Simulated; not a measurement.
Results of a calculation; reference values are marked as such.
Am, 95 electrons, occupied as [Rn] 5f6 6d1 7s2 (not the ground configuration).

Level of theory: scalar-relativistic Kohn-Sham, LDA (Slater exchange, Perdew-Wang correlation), spin-unpolarised, spherical densities, point nucleus (a radial shooting solver on a logarithmic mesh with Libxc functionals).

Energy parts (hartree):
| part | energy |
|---|---|
| total | -30375.3919 |
| kinetic | 36291.4392 |
| electron-nucleus | -77423.7189 |
| Hartree | 11242.3478 |
| exchange-correlation | -485.4600 |

Orbitals (lengths in bohr, moments of r in powers of bohr):
orbital	occ.	eigenvalue (hartree)	<r^4>	<r^2>
1s	2	-4614.737	1.642e-07	0.0002383
2s	2	-873.6981	0.00002215	0.003547
2p	6	-716.9208	0.00002091	0.003233
3s	2	-222.9576	0.0007805	0.02274
3p	6	-179.8169	0.0009563	0.02473
3d	10	-144.3794	0.0007410	0.02064
4s	2	-57.94271	0.01552	0.1042
4p	6	-43.87912	0.02197	0.1229
4d	10	-30.42423	0.02730	0.1335
4f	14	-16.38565	0.02977	0.1300
5s	2	-13.15947	0.2668	0.4367
5p	6	-8.72417	0.4454	0.5591
5d	10	-4.25024	0.8880	0.7677
5f	6	-0.22502	9.941	2.046
6s	2	-1.99407	6.348	2.101
6p	6	-0.93646	16.61	3.310
6d	1	-0.08324	313.4	12.30
7s	2	-0.16999	439.8	16.76

The highest occupied level is 6d at -2.265 eV. Summed over all electrons, <r^2> = 98.59 bohr^2, which gives a Langevin (diamagnetic) susceptibility term of -78.1 x 10^-6 cm^3/mol. The density falls to 0.001 e/bohr^3 at r = 5.23 bohr.

The calculation behind this took 0.21 s of wall time on one thread of Arm Neoverse V2. The host was shared, so the time is rough.
